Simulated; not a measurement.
Species: 4-fluoro-3-methyl-2H-oxete, C$_{4}$H$_{5}$FO, charge 0, multiplicity 1. 
Structure (B3LYP-D3(BJ)/def2-TZVP minimum search):
```
C
C 1 1.3303
F 2 1.3136 1 138.47
O 2 1.3630 3 119.13 1 -180.00
C 1 1.4797 2 139.49 3 0.00
H 5 1.0904 1 110.34 2 0.00
H 5 1.0939 6 107.69 1 122.30
H 5 1.0939 6 107.69 7 115.40
C 4 1.4931 2 84.48 3 180.00
H 9 1.0891 4 109.25 2 -118.60
H 9 1.0891 10 111.98 4 121.16
```
Charge 0, spin multiplicity 1.

Total electronic energies in hartree. Valence correlation only, unless marked. No spin-orbit coupling. No relativistic terms. CBS marks a two-point X^-3 extrapolation of the correlation energy; Hartree-Fock from the larger set. [CCSD(T)-MP2]/basis is that difference in the basis named.

```csv
level,program,energy (Eh)
HF/6-31G*,unnamed code,-328.60378
PBE0/STO-3G,unnamed code,[?]
BHLYP-D4/def2-TZVPD,unnamed code + dftd4,-330.39732
HSE06-D3(BJ)/def2-TZVPD,unnamed code + dftd3,-330.19527
B2GP-PLYP/def2-TZVPD,unnamed code,-330.25935
MP2/cc-pVTZ,unnamed code,-329.86199
CCSD/6-31G,unnamed code,-329.08954
CCSD/cc-pVTZ,unnamed code,-329.88509
"RI-MP2/CBS(cc-pVTZ,cc-pVQZ)+[CCSD(T)-MP2]/cc-pVTZ",unnamed code,-330.1007
```

Q: Some entries are withheld; supply them.

A: 
- PBE0/STO-3G, energy (Eh): -325.75296
